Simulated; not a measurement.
Problem. Charge is removed step by step from the 5p3/2 level of the gadolinium ion Gd+, starting from [Kr] 4d10 4f7 5s2 5p(1/2: 2, 3/2: 4) 5d1 6s1. Calculated with a radial shooting solver on a logarithmic mesh with Libxc functionals: Dirac Kohn-Sham, PBEsol, spin-unpolarised, spherical densities, finite nucleus; open shells fill j = l - 1/2 first; Fermi nuclear charge, rms radius 5.1569 fm. At the starting occupation the eigenvalue is -32.213 eV. Estimate the energy to remove one whole electron from this level, the eigenvalue at the end, and how far E(n) bends from a straight line.

Solution. Delta-SCF 37.938 eV; final eigenvalue -43.872 eV; the deviation from the straight line is -1.459 eV at 0.5 electron removed, the largest on the grid computed. Slater's transition state (half an electron removed) gives 37.886 eV. Integrating minus the eigenvalue over the occupation (Janak's theorem) gives 37.938 eV. The mean slope of the eigenvalue, de/dn, is 11.7 eV per electron.

Cost: 9 timed runs behind this needed 0.18 to 0.19 s of wall time each (median 0.18 s), on one thread (processor not recorded).
